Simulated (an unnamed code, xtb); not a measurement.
# Relative energy of two structures of ClGeH2ISi

We compare a, a singlet given by its coordinates, with b, `Cl[SiH2][Ge][I]`, a singlet. Both are isolated molecules in the gas phase, relaxed with BLYP-D3(BJ)/def2-SVP; the shapes shown needn't be the lowest conformers.

a (Å):

```yaml
atoms:
  - { symbol: Cl, position_ang: [-1.8637, -1.4869, -0.4032] }
  - { symbol: Ge, position_ang: [-0.0454, -0.5481, 0.5482] }
  - { symbol: I, position_ang: [-1.3012, 2.2206, 1.2560] }
  - { symbol: Si, position_ang: [-1.2539, 0.0410, 2.6759] }
  - { symbol: H, position_ang: [-2.6958, -0.2780, 2.9512] }
  - { symbol: H, position_ang: [-0.5958, 0.4692, 3.9609] }
```

Close contacts (Å): Cl1–Ge2 2.26, Ge2–I3 3.12, Ge2–Si4 2.52, I3–Si4 2.60, Si4–H5 1.50, Si4–H6 1.51.

b (Å):

```json
{"atom": "Cl", "x (Å)": "0.2554", "y (Å)": "0.2345", "z (Å)": "3.0206"}
{"atom": "Ge", "x (Å)": "-1.8495", "y (Å)": "1.8399", "z (Å)": "1.8045"}
{"atom": "I", "x (Å)": "-3.8869", "y (Å)": "0.8590", "z (Å)": "3.1467"}
{"atom": "Si", "x (Å)": "-0.8755", "y (Å)": "-0.3790", "z (Å)": "1.2556"}
{"atom": "H", "x (Å)": "0.1482", "y (Å)": "-0.5792", "z (Å)": "0.1716"}
{"atom": "H", "x (Å)": "-1.5133", "y (Å)": "-1.6969", "z (Å)": "1.5810"}
```

Energies in hartree; the thermal terms are from BLYP-D3(BJ)/def2-SVP harmonic frequencies (ideal gas, rigid rotor, one conformer each, 298.15 K, 1 atm) and include the zero-point energy:

```
                               a            b
E, CCSD(T)/def2-SVP  −3121.784553  −3121.789161
    E, MP2/def2-SVP  −3121.730515  −3121.734795
  E, MP2/def2-TZVPP  −3122.749299  −3122.750202
  zero-point energy      0.017916      0.018459
       H(298 K) − E      0.025989      0.026417
       G(298 K) − E     −0.017236     −0.016742
```

Question: Correct the CCSD(T) difference for the basis set by the MP2 change, then work out ΔE, ΔE₀, ΔH and ΔG for a → b in kJ/mol (1 Eh = 2625.50 kJ/mol) and the equilibrium ratio [b]/[a].

Answer: 1. Differences b − a: CCSD(T) −0.004608, MP2 in the small set −0.004280, MP2 in the large set −0.000903 Eh.
2. ΔE = −0.004608 + (−0.000903 − (−0.004280)) = −0.001231 Eh = −3.23 kJ/mol.
3. ΔE₀ = ΔE + ΔZPE = −0.001231 + (+0.000543) Eh = −1.81 kJ/mol.
4. ΔH = ΔE + (+0.000428) Eh = −2.11 kJ/mol.
5. ΔG = ΔE + (+0.000494) Eh = −1.93 kJ/mol, so ΔS = (ΔH − ΔG)/T = −0.6 J/(mol K).
6. kT = 0.9442 mEh, so K = [b]/[a] = exp(−ΔG/kT) = exp(+0.78) ≈ 2.2.

The two are too close for this level to say which is favoured. An error of 4 kJ/mol in ΔG would change K by a factor of 5. Mirror images and further conformers aren't counted.

Other levels gave ΔE = −6.4 (BLYP-D3(BJ)/def2-SVP); −17.3 (HF/def2-SVP); −11.2 (MP2/def2-SVP); −12.1 (CCSD(T)/def2-SVP) kJ/mol. The correlated steps freeze 23 core orbitals; the filled d shell of Ge and I is correlated, in a basis made for valence electrons. Atoms past krypton carry core potentials in the def2 sets, without spin–orbit terms. Programs: unnamed code.

The unnamed code was a development build.
